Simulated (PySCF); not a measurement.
Compound: C5H5BrO2.
Bonds: C1–C2 (double), C2–C3, C3–Br4, C2–C5, C5–O6 (double), C5–C7, C7–O8 (double). Hydrogens: H9, H10 on C1; H11, H12 on C3; H13 on C7.

A GFN2-xTB structure was refined with PySCF, PBE/6-31G* geometry optimisation, gas phase. Its GFN2-xTB values:

```json
{"coordinate": "C1=C2", "GFN2-xTB": "1.332 Å"}
{"coordinate": "C1–H9", "GFN2-xTB": "1.077 Å"}
{"coordinate": "C1–H10", "GFN2-xTB": "1.077 Å"}
{"coordinate": "C2–C3", "GFN2-xTB": "1.491 Å"}
{"coordinate": "C2–C5", "GFN2-xTB": "1.488 Å"}
{"coordinate": "C3–Br4", "GFN2-xTB": "1.964 Å"}
{"coordinate": "C3–H11", "GFN2-xTB": "1.090 Å"}
{"coordinate": "C5=O6", "GFN2-xTB": "1.207 Å"}
{"coordinate": "C5–C7", "GFN2-xTB": "1.524 Å"}
{"coordinate": "C7=O8", "GFN2-xTB": "1.199 Å"}
{"coordinate": "C7–H13", "GFN2-xTB": "1.105 Å"}
{"coordinate": "C1–C2–C3", "GFN2-xTB": "123.4°"}
{"coordinate": "C1–C2–C5", "GFN2-xTB": "119.2°"}
{"coordinate": "C2–C3–Br4", "GFN2-xTB": "109.3°"}
{"coordinate": "C2–C5–O6", "GFN2-xTB": "123.7°"}
{"coordinate": "C2–C5–C7", "GFN2-xTB": "116.5°"}
{"coordinate": "C3–C2–C5", "GFN2-xTB": "117.4°"}
{"coordinate": "C5–C7–O8", "GFN2-xTB": "123.9°"}
{"coordinate": "O6–C5–C7", "GFN2-xTB": "119.8°"}
{"coordinate": "C1–C2–C3–Br4", "GFN2-xTB": "-122°"}
{"coordinate": "C1–C2–C5–O6", "GFN2-xTB": "7°"}
{"coordinate": "C2–C5–C7–O8", "GFN2-xTB": "56°"}
```

Q: How do these coordinates change at the PBE/6-31G* level?

A: 
```tsv
coordinate	PBE/6-31G* (Å or °)	change
C3–Br4	2.000	+0.036
C5=O6	1.232	+0.025
C7=O8	1.221	+0.022
C1=C2	1.352	+0.020
C1–H10	1.095	+0.018
C1–H9	1.094	+0.017
C7–H13	1.120	+0.015
C5–C7	1.539	+0.015
C2–C5	1.499	+0.011
C3–H11	1.097	+0.007
C2–C3	1.496	+0.005
C2–C5–C7	121.5	+5.0
O6–C5–C7	114.8	-5.0
C3–C2–C5	119.9	+2.5
C1–C2–C5	117.6	-1.6
C1–C2–C3	122.4	-1.0
C2–C3–Br4	109.9	+0.6
C5–C7–O8	124.3	+0.4
C2–C5–O6	123.5	-0.2
C2–C5–C7–O8	29	-27
C1–C2–C3–Br4	-111	+11
C1–C2–C5–O6	11	+4
```

The energy falls by 19.7 kJ/mol over 10 energy and gradient evaluations, the largest force component goes from 0.0339 to 3.7e-04 Eh/bohr, and the atoms move by 0.262 Å rms after alignment. The bond that changes most is C3–Br4 (sp3 C–Br carbon to alkyl bromine), which lengthens by 0.036 Å. Bonds longer at the end by more than 0.005 Å: 12 of 12; shorter: 0. Among the dihedrals that turn most is C2–C5–C7–H13, from -129° to -159°. Rotational constants go from 1998, 1054, 832.0 to 1939, 925.6, 750.0 MHz.

The run used 140 basis functions and 84 SCF cycles in all. Hardware: one thread of an INTEL XEON PLATINUM 8581C at 2.10 GHz, on a shared host. Cost: 2.4 min wall, 0.62 GiB resident at most.

No frequency check. The numbers are those of one conformer.

Hardware used: one thread of Intel Xeon Platinum 8581C. The machine was shared with other jobs.
